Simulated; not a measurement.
Results of a calculation; reference values are marked as such.
Species: the gold ion Au3+. Configuration: [Xe] 4f14 5d7.5 5f0.5 (fractional occupations, a model configuration). Level of theory: Dirac Kohn-Sham, PBE, spin-unpolarised, spherical densities, point nucleus; open shells fill j = l - 1/2 first (a radial shooting solver on a logarithmic mesh with Libxc functionals).

Normalised radial functions P(r) = r R(r) (large component), r in bohr:

r,5p3/2,5f5/2
0.001399,0.0027,0.0000
0.001911,0.0048,0.0000
0.002632,0.0086,0.0000
0.003595,0.0151,0.0000
0.004951,0.0263,0.0000
0.006764,0.0444,0.0000
0.009315,0.0738,0.0000
0.01273,0.1163,0.0000
0.01752,0.1749,0.0001
0.02394,0.2394,0.0003
0.03297,0.2888,0.0008
0.04504,0.2758,0.0022
0.06203,0.1445,0.0059
0.08474,-0.1061,0.0138
0.1167,-0.3646,0.0296
0.1594,-0.3689,0.0545
0.2196,0.0317,0.0849
0.2999,0.5219,0.1049
0.4131,0.5032,0.0946
0.5643,-0.1825,0.0439
0.7771,-0.9460,-0.0439
1.062,-1.1066,-0.1503
1.462,-0.7157,-0.2696
1.997,-0.2797,-0.3895
2.751,-0.0587,-0.4925
3.758,-0.0061,-0.5111
5.175,-0.0002,-0.3906
7.07,0.0000,-0.1915
9.736,0.0000,-0.0466
13.3,0.0000,-0.0047

5p3/2: eigenvalue -94.635 eV, 3 radial nodes at r = 0.0752, 0.215, 0.527 bohr, <r> = 1.09 bohr, 90 % of the charge inside 1.57 bohr. 5f5/2: eigenvalue -11.393 eV, 1 radial node at r = 0.671 bohr, <r> = 3.93 bohr, 90 % of the charge inside 6.00 bohr.

Time and hardware: the calculation behind this needed 0.31 s of wall time on one thread (processor not recorded).
